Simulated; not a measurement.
Results of a calculation; reference values are marked as such.
Coulomb parameter of the 5f shell of the americium ion Am2+ in the model configuration [Rn] 5f5.5 6d1.5, as a second difference U = [E(n + 1) + E(n - 1) - 2 E(n)] / (1)^2 with all orbitals relaxed. "Bare": the charge of the atom changes with n. "Screened": the 6d shell takes up the change at fixed total charge, which measures U(5f,5f) + U(6d,6d) - 2 U(5f,6d). Code: a radial shooting solver on a logarithmic mesh with Libxc functionals. Model: scalar-relativistic Kohn-Sham, PBEsol, spin-unpolarised, spherical densities, finite nucleus; Fermi nuclear charge, rms radius 5.9048 fm.

| case | configuration | E - E(n) (eV) |
|---|---|---|
| start | [Rn] 5f5.5 6d1.5 | 0.000 |
| bare +1 | [Rn] 5f6.5 6d1.5 | -15.350 |
| bare -1 | [Rn] 5f4.5 6d1.5 | 28.572 |
| screened +1 | [Rn] 5f6.5 6d0.5 | -5.294 |
| screened -1 | [Rn] 5f4.5 6d2.5 | 7.836 |

U(bare) = 13.222 eV, U(screened by 6d) = 2.543 eV, against the Slater integral F0(5f,5f) = 20.065 eV with frozen orbitals.

Timing: 5 timed runs behind this needed 0.13 to 0.14 s of wall time each (median 0.14 s), on one thread (processor not recorded).
